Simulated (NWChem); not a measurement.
System: AlH3SCl2; SMILES of its parts S.[Cl][AlH][Cl]

```xyz
7

Al     0.2988     0.2299     0.6849
H      0.1139     0.1322     2.2436
Cl    -0.2910     2.0075    -0.3379
Cl     1.9058    -0.8610    -0.2085
S     -1.6868    -1.2144    -0.0647
H     -1.4380    -1.1884    -1.3912
H     -1.1460    -2.4404     0.1028
```
Atoms are numbered in this order, from 1.

All runs: NWChem. Pople sets run with spherical d functions. All runs use the structure optimised with B3LYP/6-31G* (spherical d). B3LYP is NWChem's, with the RPA form of VWN correlation. Field at 589 nm.

For level B3LYP/6-31G*:

```
Quantity                          Result
--------------------------------  ------
isotropic polarisability (bohr³)    59.8
anisotropy (bohr³)                  10.5
```

**Question.** How do the values read with level B3LYP/aug-cc-pVDZ instead?

**Answer.** The isotropic polarisability (bohr³) is 80.5. The anisotropy (bohr³) comes out as 12.2.
